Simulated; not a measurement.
Reactions of CH7GaOSi, SMILES `O[SiH2][CH2][GaH2]`.

Calculated with an electronic-structure code (gas phase, PBE0-D4/def2-TZVP geometries, no zero-point term in ΔE). CBS: MP2 limit from def2 TZ/QZ plus the TZ coupled-cluster correction, frozen cores. This one scheme is used for every species. Functionals use def2-TZVPP. For Br, Ga outer-core shells are correlated without core-valence functions, which leaves a few kJ/mol of doubt a bond. Scalar relativity is left out up to krypton. One conformer a species, not always the lowest. Close contacts that the SMILES don't draw, and that count in the energies: Ga···O 2.24 Å in `O[SiH2][CH2][GaH2]`.

| reaction | PBE-D4 (kJ/mol) | ωB97M-V (kJ/mol) | CCSD(T)/CBS(def2) (kJ/mol) |
| --- | --- | --- | --- |
| `O[SiH2][CH2][GaH2]` + `[SiH3]N[SiH3]` → `[SiH3][N]([SiH3])[GaH2]` + `C[SiH2]O` | -38 | -33 | -40 |
| `O[SiH2][CH2][GaH2]` + `B1CN1` → `[GaH2][N]1BC1` + `C[SiH2]O` | -39 | -37 | -41 |
| `O[SiH2][CH2][GaH2]` + HBr → `[GaH2][Br]` + `C[SiH2]O` | -113 | -113 | -111 |
| `O[SiH2][CH2][GaH2]` + `[SiH3]P` → `O[SiH2]P[SiH3]` + `[CH3][GaH2]` | 0 | 14 | 11 |
| `O[SiH2][CH2][GaH2]` + H₂O → `[OH][GaH2]` + `C[SiH2]O` | -43 | -42 | -38 |
| `O[SiH2][CH2][GaH2]` + `C[SiH](N)O` → `C[SiH](O)N[SiH2]O` + `[CH3][GaH2]` | -36 | -39 | -38 |
| `O[SiH2][CH2][GaH2]` + H₂ → `C[SiH2]O` + `[GaH3]` | 11 | 9 | 16 |
| `O[SiH2][CH2][GaH2]` + propane → `CCC[SiH2]O` + `[CH3][GaH2]` | 46 | 49 | 50 |
| `O[SiH2][CH2][GaH2]` + `C=C(O)Cl` → `O/C(Cl)=[CH]/[GaH2]` + `C[SiH2]O` | 2 | 10 | 7 |
| `O[SiH2][CH2][GaH2]` + `[NH2][ZnH]` → `O[SiH2][NH][ZnH]` + `[CH3][GaH2]` | -41 | -48 | -49 |

Largest T1 diagnostic: 0.016, for `[NH2][ZnH]`.

Wall-clock times of runs on species here (2 to 15 atoms): PBE-D4/def2-TZVPP single point (23 runs), 0.1 to 5.5 s each on 2 to 4 threads, plus one NVIDIA H100 GPU for one of the runs; PBE0-D4/def2-TZVP vibrational analysis (19 runs), 0.15 s to 3.1 min each on 2 to 4 threads, plus one NVIDIA H100 GPU for one of the runs. They ran on various AMD EPYC, Arm Neoverse and Intel Xeon processors (where recorded). Some hosts and some GPUs were shared with other jobs. The program was a development build.
